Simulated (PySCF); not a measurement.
Br4Hf, charge -1, doublet, geometry from GFN2-xTB (such geometries of metal compounds can be far from the true shape) (the multiplicity is a formal guess) (core potentials on Hf). Base run: DF-HF/def2-SVP run with PySCF.

Input for PySCF:
```python
from pyscf import gto, scf

mol = gto.Mole()
mol.atom = '''
    Hf   -0.000000   -0.000000    0.000000
    Br    1.982655   -0.575252   -1.454717
    Br    0.767575    0.306478    2.386407
    Br   -1.057251    2.139766   -0.825628
    Br   -1.692979   -1.870992   -0.106061
'''
mol.basis = 'def2-svp'
mol.ecp = {'Hf': 'def2-svp'}
mol.charge = -1
mol.spin = 1
mol.verbose = 4
mol.build()

mf = scf.UHF(mol)
mf = mf.density_fit(auxbasis='def2-universal-jkfit')
mf.kernel()
```

Variants of this job, named by their change:

```
change                                                            ΔE vs base (kcal/mol)  <S^2>  SCF cycles        outcome
----------------------------------------------------------------  ---------------------  -----  ----------  -------------
base                                                                              0.000  0.754          33      converged
charge = 0; multiplicity = 3                                                          -      -          50  not converged
charge = -1; multiplicity = 4                                                         -      -          50  not converged
charge = -1; multiplicity = 6; reference = restricted open-shell                      -      -          50  not converged
charge = 0; multiplicity = 1                                                        [?]  0.000          10      converged
charge = 1; multiplicity = 2                                                      281.0  0.848          38      converged
reference = restricted open-shell                                                  1.20  0.750          20      converged
charge = -1; multiplicity = 6                                                         -      -          50  not converged
charge = -2; multiplicity = 1                                                     151.2  0.000          21      converged
```

Task: What belongs in the gaps?

Result: 
- charge = 0; multiplicity = 1, ΔE vs base (kcal/mol): 24.78

Open shells are given as the SCF converged; they aren't shown to be the lowest states, and a large step between rows can be another state.

All states are at the same geometry, so the differences are vertical. Another spin state of an ion may lie lower. Anions depend strongly on diffuse functions, and one that lies above the neutral species isn't bound at this level. A row whose <S^2> is well above S(S+1) is a mixture of spin states.
